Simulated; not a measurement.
Reactions of C$_{2}$H$_{8}$ClPSi (`C[Si](C)(P)Cl`).

Computed with an electronic-structure code on PBE0-D4/def2-TZVP structures; ΔE is electronic, products minus reactants. CCSD(T)/CBS adds triple-zeta CCSD(T) − MP2 to the extrapolated MP2 energy (def2 sets, frozen cores). This one scheme is used for every species, atoms too. Open shells (•) are unrestricted, without spin–orbit coupling. Spin–orbit coupling would lower the free atoms: a little for C, Cl, Si. Each species was taken in one conformer, which may not be the lowest.

| reaction | MP2/CBS(def2) (kJ/mol) | CCSD(T)/CBS(def2) (kJ/mol) |
| --- | --- | --- |
| `C[Si](C)(P)Cl` + H₂O → `C[Si](C)(O)P` + HCl | 23 | 17 |
| `C[Si](C)(P)Cl` + `C#C` → `C#C[Si](C)(C)Cl` + PH₃ | -21 | -20 |
| `C[Si](C)(P)Cl` + CH₄ → `C[Si](C)(C)Cl` + PH₃ | 25 | 22 |
| `C[Si](C)(P)Cl` → 2 C• + Cl• + 8 H• + P• + Si• | 4567 | 4545 |
| `C[Si](C)(P)Cl` + H₂O → `C[Si](C)(O)Cl` + PH₃ | -81 | -84 |
| `C[Si](C)(P)Cl` + `C#N` → `C[Si](C)(Cl)C#N` + PH₃ | -22 | -23 |
| `C[Si](C)(P)Cl` + HCl → `C[Si](C)(Cl)Cl` + PH₃ | -88 | -85 |
| `C[Si](C)(P)Cl` + SiH₄ → `C[Si](C)([SiH3])Cl` + PH₃ | 34 | 27 |

Largest T1 diagnostic: 0.014, for `C#N`.

Wall times of runs on species here: PBE0-D4/def2-TZVP relaxation (15 runs), 0.65 to 66 s each. They ran on 2 to 4 threads of various AMD EPYC, Arm Neoverse and Intel Xeon processors (where recorded), plus one NVIDIA H100 GPU for 2 of the runs. Some shared hosts and GPUs; development build.
